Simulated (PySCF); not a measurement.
# Telling isomers of C₄H₁₁N₃Si₂ apart by NMR

No solvent model, one computed conformer, no relativistic terms, one averaged value for each set of equivalent atoms. GFN2-xTB structure; σ from GIAO-PBE0/pcSseg-1; PySCF 2.14.

References, each an isolated molecule treated in the same way: 1H and 13C vs TMS. Where no couplings were computed, multiplicities follow the n + 1 count of equivalent neighbours, and m marks all less simple cases (inequivalent or close neighbours, rings, F or P nearby). Shifts are as computed. Against solution values, carbons near 30 ppm lie about +3 ppm off and those near 130 ppm about +5 ppm. Of 1309 compounds with measured shifts, 239 miss one by over three times the rms of a fit or turn the order of signals round; such compounds aren't used in these exercises.

(1) Tabulate the signals of `CN([SiH3])[SiH2]/N=C/CC#N`, `C[SiH](C)n1ncc([SiH3])n1`, `C[SiH](C)n1nncc1[SiH3]` and their relative energies.

(2) What is the quickest way to tell CN([SiH3])[SiH2]/N=C/CC#N from C[SiH](C)n1nncc1[SiH3]?

(3) What is the quickest way to tell CN([SiH3])[SiH2]/N=C/CC#N from C[SiH](C)n1ncc([SiH3])n1?

(4) What is the quickest way to tell C[SiH](C)n1ncc([SiH3])n1 from C[SiH](C)n1nncc1[SiH3]?

Results:

(1) 
```json
{"SMILES": "CN([SiH3])[SiH2]/N=C/CC#N", "carbon types": "1×C 1×CH 1×CH2 1×CH3", "δC": "166.8, 118.9, 33.5, 32.9", "δH": "8.52 (t, 1H), 5.16 (s, 2H), 4.67 (s, 3H), 3.25 (d, 2H), 3.08 (s, 3H)", "E rel. (kcal/mol)": "8.1"}
{"SMILES": "C[SiH](C)n1ncc([SiH3])n1", "carbon types": "1×C 1×CH 2×CH3", "δC": "149.6, 141.1, -1.4", "δH": "8.09 (s, 1H), 5.57 (sept, 1H), 4.56 (s, 3H), 0.61 (d, 6H)", "E rel. (kcal/mol)": "0.0"}
{"SMILES": "C[SiH](C)n1nncc1[SiH3]", "carbon types": "1×C 1×CH 2×CH3", "δC": "147.5, 133.4, -0.4", "δH": "7.98 (s, 1H), 5.66 (sept, 1H), 4.61 (s, 3H), 0.64 (d, 6H)", "E rel. (kcal/mol)": "3.5"}
```

Energies are electronic energies at PBE0/pcSseg-1 on these geometries, without zero-point or thermal terms, each for the one conformer computed, which needn't be the lowest.

(2) Count the carbon signals: 4 against 3. The first has an sp3 CH2 α to a nitrile at 32.9 ppm, the second a methyl carbon bonded to Si (CH3) at -0.4 ppm. Their most deshielded carbons lie at 166.8 and 147.5 ppm. In the proton spectra the most deshielded non-exchanging signals are 8.52 (t, 1H) and 7.98 (s, 1H).

(3) Count the carbon signals: 4 against 3. The first has an sp3 CH2 α to a nitrile at 32.9 ppm, the second a methyl carbon bonded to Si (CH3) at -1.4 ppm. Their most deshielded carbons lie at 166.8 and 149.6 ppm. In the proton spectra the most deshielded non-exchanging signals are 8.52 (t, 1H) and 8.09 (s, 1H).

(4) Both give the same number of carbon signals, with the same numbers of each carbon type, so the positions decide. The first has a substituted aromatic carbon next to a ring nitrogen (C) at 141.1 ppm, the second a substituted aromatic carbon next to a ring nitrogen (C) at 133.4 ppm. Their most deshielded carbons lie at 149.6 and 147.5 ppm.

Run times: 3 timed runs behind this (PBE0/pcSseg-1 NMR shielding; inputs of 20 atoms) took 1.7 to 2 min of wall time each, on one thread of Arm Neoverse N1 (where recorded). Some hosts were shared, so the times are rough.
